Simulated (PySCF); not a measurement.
## Highest orbital energy against ionisation energy along the halogens

Calculated with PySCF 2.14, no spin-orbit coupling. Each cell gives −ε(HOMO) / ΔSCF in eV; NIST values include spin-orbit coupling, (s) semi-empirical, (t) theoretical.

```tsv
species	UHF	LDA	PBE	PBE0	r2SCAN	NIST (lowest levels)
F²⁺ (aug-cc-pwCVDZ, non-relativistic)	63.737 / 62.155	51.561 / 63.112	51.532 / 62.813	54.750 / 62.871	52.737 / 63.103	62.708 (s)
Cl²⁺ (aug-cc-pwCVDZ, non-relativistic)	39.678 / 38.959	33.031 / 39.668	33.085 / 39.581	34.937 / 39.658	33.717 / 39.809	39.8 ± 0.11 (s)
Br²⁺ (aug-cc-pwCVDZ-PP with ECP10MDF, ECP)	35.178 / 34.621	29.349 / 35.166	29.330 / 34.999	30.999 / 35.132	29.959 / 35.368	34.871 ± 0.019
I²⁺ (aug-cc-pwCVDZ-PP with ECP28MDF, ECP)	30.281 / 29.813	25.513 / 30.446	25.447 / 30.249	26.866 / 30.361	25.962 / 30.522	29.57 ± 0.025
At²⁺ (aug-cc-pwCVDZ-PP with ECP60MDF, ECP)	28.620 / 28.194	24.150 / 28.814	24.053 / 28.594	25.399 / 28.707	24.546 / 28.837	26.58 ± 0.05 (s)
```

Q: How far is −ε(HOMO) from ΔSCF on average for each method, and why?

A: UHF 0.75 eV; LDA -6.72 eV; PBE -6.56 eV; PBE0 -4.76 eV; r2SCAN -6.14 eV. Hartree-Fock orbital energies lack relaxation and so exceed the ΔSCF value; semilocal functionals have convex E(N) from self-interaction, so their HOMO lies far too high; exact exchange moves hybrids part of the way back.
